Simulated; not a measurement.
Sb IV, configuration [Kr] 4d10 5s2.

Method: scalar-relativistic Kohn-Sham, PBE, spin-unpolarised, spherical densities, point nucleus; computed with a radial shooting solver on a logarithmic mesh with Libxc functionals.

Energy parts (hartree):
| part | energy |
|---|---|
| total | -6479.66121 |
| kinetic | 6777.29702 |
| electron-nucleus | -15619.68513 |
| Hartree | 2532.03141 |
| exchange-correlation | -169.30451 |

Orbitals (lengths in bohr, moments of r in powers of bohr; <r^-3> diverges for s and p1/2; r(90%) holds 90 % of the orbital's charge):
orbital  occ.  eigenvalue (hartree)   <1/r>  r(90%)  <r^-3>      <r>
1s          2             -1114.821   54.32  0.0511       -  0.02842
2s          2             -170.5685   12.41   0.189       -   0.1226
2p          6             -153.2367   11.92   0.174    5037   0.1071
3s          2             -34.31628   4.423   0.486       -   0.3305
3p          6             -28.66681   4.209   0.494   942.9   0.3287
3d         10             -20.04791   3.977   0.481   129.8   0.3054
4s          2              -6.55257   1.758    1.14       -   0.7905
4p          6              -4.82272   1.602    1.25   174.7   0.8515
4d         10              -2.30698   1.302    1.57   17.16    1.020
5s          2              -1.42977  0.6414    2.91       -    2.021

The highest occupied level is 5s at -38.906 eV. The density falls to 0.001 e/bohr^3 at r = 3.45 bohr. Summed over all electrons, <r^2> = 29.99 bohr^2, which gives a Langevin (diamagnetic) susceptibility term of -23.8 x 10^-6 cm^3/mol.

Time and hardware: the calculation behind this took 0.12 s of wall time on one thread (processor not recorded).
